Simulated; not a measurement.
Exchange energies: the exact (Fock) value of the Kohn-Sham orbitals and density-functional approximations, as 100 (|E| - |E exact|)/|E exact|, negative where the magnitude is too small. Species: Ga2+ [Ar] 3d10 4s1; Ru37+ [He] 2s2 2p3; Re [Xe] 4f14 5d5 6s2; Ac2+ [Rn] 7s1. Calculated with a radial shooting solver on a logarithmic mesh with Libxc functionals: non-relativistic Kohn-Sham, r2SCAN, spin-polarised, spherical densities, point nucleus; meta-GGA in the generalised Kohn-Sham scheme. Every spin shell is full or empty, so the densities are truly spherical. Functionals are evaluated on that one density, not self-consistently.

functional           Ga2+     Ru37+        Re      Ac2+
exact (hartree)  -73.0498  -54.1805  -310.007  -408.098
LDA                 -5.73     -9.52     -3.83     -3.68
B88                 +0.26     -0.31     +0.17     +0.01
PBE                 -0.23     -1.02     -0.25     -0.39
PBEsol              -2.48     -4.23     -1.75     -1.77
revPBE              -0.01     -0.32     -0.16     -0.31
RPBE                +0.07     -0.14     -0.12     -0.28
PW91                +0.20     -0.63     +0.15     -0.01
WC                  -0.86     -2.28     -0.54     -0.64
B86b                +0.27     -0.33     +0.11     -0.06
G96                 +0.49     -0.10     +0.55     +0.42
APBE                +0.66     +0.19     +0.36     +0.18
TPSS                +0.15     +0.03     -0.32     -0.50
revTPSS             -0.58     -0.55     -0.82     -0.94
Tao-Mo              -0.43     -0.29     -0.74     -0.88
TASK                -2.45     -2.53     -1.82     -1.79

Run times: 4 timed runs behind this took 0.07 to 0.31 s of wall time each, on one thread (processor not recorded).
